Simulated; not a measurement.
HSe (SMILES [SeH]), doublet, at a GFN2-xTB geometry.

The program was given this input:
Input:
```yaml
crystal:
  periodic: [false, false, false]
  atoms:
    - {symbol: Se, position_ang: [-0.00000000, -0.00000000, -0.04130131]}
    - {symbol: H, position_ang: [0.00000000, 0.00000000, 1.40424442]}
basis:
  gaussian:
    orbitals: cc-pVDZ
hamiltonian:
  xc: b3lyp
magnetization: {spin_polarized: true, initial_magnetization: 1}
```

Q: What does this run give for the total energy, number of basis functions, <S^2>?

A: 
| Item | Value |
|---|---|
| total energy | -2402.1225 Eh |
| number of basis functions | 32 |
| <S^2> | 0.752 |
